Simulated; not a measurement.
A set of 12 reactions (substitution), with CCSD(T)/CBS values in kJ/mol:

| reaction | ΔE |
| --- | --- |
| `C[C@@H]1N[Si@@H]1F` + `[OH][Al]([Cl])[Cl]` → `C[O][Al]([Cl])[Cl]` + `F[SiH]1CN1` | 71.2 |
| `[AlH2][O]C=S` + H₂S → `S=CS` + `[OH][AlH2]` | -20.9 |
| `[BH2][GaH][O]CC` + `C[SeH]` → `CC[Se]C` + `[BH2][GaH][OH]` | -45.9 |
| `CCCCC(=O)O` + `CC(C)N` → `CCCCNC(C)C` + `O=CO` | 65.4 |
| `CNCNC` + `[NH2][Al]([F])[SH]` → `C[S][Al]([NH2])[F]` + `CNCN` | -10.9 |
| `NC(S)[SiH2]Cl` + H–F → `NC(F)[SiH2]Cl` + H₂S | 18.5 |
| `O[CH2][Zn][F]` + `BCO` → `BCOCO` + `[F][ZnH]` | -9.3 |
| `NC(S)CC=O` + H₂S → `NC(S)CS` + `C=O` | 41.2 |
| `ClC(Br)Br` + H–F → `FC(Br)Br` + HCl | 9.3 |
| `FC(F)C(F)C(F)(F)F` + CH₃SH → `CSC(F)(F)F` + `FCC(F)F` | 2.6 |
| `N#C[SiH](Cl)[SiH2]F` + `BCO` → `BCOC#N` + `F[SiH2][SiH2]Cl` | 106.1 |
| `CCCCCC(C)C` + `[OH][Ge][OH]` → `CC(C)[O][Ge][OH]` + `CCCCC` | 29.5 |

Program: an electronic-structure code. Geometries: PBE0-D4/def2-TZVP. ΔE: electronic, gas phase. CBS: MP2 limit from def2 TZ/QZ plus the TZ coupled-cluster correction, frozen cores. This one scheme is used for every species. Functionals use def2-TZVPP. B3LYP here is the variant with VWN-RPA as its local correlation; programs differ in this. For Br, Ga, Ge, Se outer-core shells are correlated without core-valence functions, which leaves a few kJ/mol of doubt a bond. Scalar relativity is left out up to krypton. Each species was taken in one conformer, which may not be the lowest. Close contacts that the SMILES don't draw, and that count in the energies: O···B 1.68 Å in `BCO`.

Problem. Give the mean, mean absolute and largest difference (level minus CCSD(T)/CBS, kJ/mol) for: PBE-D4, ωB97X-V, ωB97M-V, B2PLYP, PBE, r2SCAN, PBE0, B3LYP, HF/def2-TZVPP, MP2/def2-TZVPP, CCSD(T)/def2-TZVPP, MP2/def2-QZVPP, SCS-MP2/def2-QZVPP, HF/CBS(def2). (Estimate.)

Solution. The calculation gave: 
```json
{"level": "PBE-D4", "mean": "-4.1", "mean absolute": "6.8", "largest": "-12.5"}
{"level": "ωB97X-V", "mean": "-4.3", "mean absolute": "8.6", "largest": "-19.4"}
{"level": "ωB97M-V", "mean": "-2.6", "mean absolute": "5.4", "largest": "-15.5"}
{"level": "B2PLYP", "mean": "-4.3", "mean absolute": "6.4", "largest": "-18.0"}
{"level": "PBE", "mean": "-4.8", "mean absolute": "8.3", "largest": "-18.7"}
{"level": "r2SCAN", "mean": "-4.4", "mean absolute": "7.1", "largest": "-20.4"}
{"level": "PBE0", "mean": "-3.6", "mean absolute": "6.0", "largest": "-16.7"}
{"level": "B3LYP", "mean": "-7.3", "mean absolute": "11.0", "largest": "-29.9"}
{"level": "HF/def2-TZVPP", "mean": "-10.2", "mean absolute": "22.0", "largest": "-54.2"}
{"level": "MP2/def2-TZVPP", "mean": "2.0", "mean absolute": "4.2", "largest": "8.9"}
{"level": "CCSD(T)/def2-TZVPP", "mean": "-0.6", "mean absolute": "4.1", "largest": "-8.3"}
{"level": "MP2/def2-QZVPP", "mean": "2.4", "mean absolute": "5.5", "largest": "10.7"}
{"level": "SCS-MP2/def2-QZVPP", "mean": "-0.4", "mean absolute": "1.3", "largest": "2.6"}
{"level": "HF/CBS(def2)", "mean": "-10.2", "mean absolute": "22.0", "largest": "-53.7"}
```

The largest T1 diagnostic in the set is 0.018, for `[F][ZnH]` (customary mark 0.02).

CCSD(T)/CBS is a level of theory with its own doubt, and the functionals carry their triple-zeta basis error, so these figures describe this set and don't rank the functionals.

Wall-clock times of runs on species here (2 to 26 atoms): PBE-D4/def2-TZVPP single point (44 runs), 0.2 to 7.5 s each on 2 to 6 threads, plus one NVIDIA H100 GPU for 8 of the runs; wB97X-V/def2-TZVPP single point (44 runs), 0.4 to 12 s each on 2 to 6 threads, plus one NVIDIA H100 GPU for 8 of the runs; wB97M-V/def2-TZVPP single point (44 runs), 0.55 to 19 s each on 2 to 6 threads, plus one NVIDIA H100 GPU for 8 of the runs; CCSD(T)/def2-QZVPP single point (8 runs), 0.75 s to 8 min each on 2 to 4 threads, plus one NVIDIA H100 GPU for one of the runs; PBE0-D4/def2-TZVP relaxation (44 runs), 0.6 to 65 s each on 2 to 6 threads, plus one NVIDIA H100 GPU for 8 of the runs; PBE0-D4/def2-TZVP vibrational analysis (32 runs), 1.2 s to 3.7 min each on 2 to 4 threads, plus one NVIDIA H100 GPU for one of the runs. They ran on various AMD EPYC, Arm Neoverse and Intel Xeon processors (where recorded). Some hosts and some GPUs were shared, and the program was a development build.
